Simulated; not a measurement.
CH6BClSi can be A, `CB[SiH2]Cl`, or B, `B[SiH2]CCl`.

Calculated with an electronic-structure code (gas phase, PBE0-D4/def2-TZVP geometries, no zero-point term in ΔE). CCSD(T)/CBS adds triple-zeta CCSD(T) − MP2 to the extrapolated MP2 energy (def2 sets, frozen cores). DFT in def2-TZVPP. B3LYP here is the variant with VWN-RPA as its local correlation; programs differ in this. Each species was taken in one conformer, which may not be the lowest. Close contacts that the SMILES don't draw, and that count in the energies: Cl···B 2.22 Å in `B[SiH2]CCl`.

Task: Which isomer does CCSD(T)/CBS put lower? Give the gap. (An estimate is asked.)

Result: the program gave: A, by 180.0 kJ/mol.

Task: Give E(B) − E(A) in kJ/mol with r2SCAN-D4, BLYP-D4, CCSD/def2-TZVPP, B3LYP, ωB97M-V, B2PLYP, PBE-D4. (An estimate is asked.)

Result: Computed: r2SCAN-D4 181.1, BLYP-D4 176.0, CCSD/def2-TZVPP 186.3, B3LYP 189.6, ωB97M-V 178.6, B2PLYP 186.1, PBE-D4 166.3. None reverses the order clearly.

Task: Does the order hold for the free energy at 298.15 K (harmonic terms from PBE0-D4)? (Estimate.)

Result: Computed: Yes: G(B) − G(A) = +184.3 kJ/mol, for one conformer each. Modes under 60 cm⁻¹, often nearly free rotors, make the harmonic entropy too high.

Largest T1 diagnostic: 0.011.

In def2-TZVPP, CCSD(T) changes the Hartree–Fock value by −42.0 kJ/mol (the triples alone add −8.2 kJ/mol) and MP2 changes it by −40.9 kJ/mol. Leaving LDA and LC-ωPBE aside and taking each functional with its dispersion term where it has one, the values, not all of them listed here, spread over 30.3 kJ/mol, from revPBE-D4 to BHLYP-D4. LDA lies −14.8 kJ/mol from PBE without D4.

Wall times of runs on species here (10 atoms): revPBE-D4/def2-TZVPP single point (2 runs), 2.9 to 3.1 s each; PBE-D4/def2-TZVPP single point (2 runs), 3.6 to 3.9 s each; BHLYP-D4/def2-TZVPP single point (2 runs), 4 to 4.8 s each; B97M-V/def2-TZVPP single point (2 runs), 15 to 16 s each; PBE0-D4/def2-TZVP relaxation (2 runs), 49 s to 1.9 min each; PBE0-D4/def2-TZVP vibrational analysis (2 runs), 2.9 to 3 min each. They ran on 2 threads of Arm Neoverse V1 or Arm Neoverse V2. The hosts were shared, and the program was a development build.
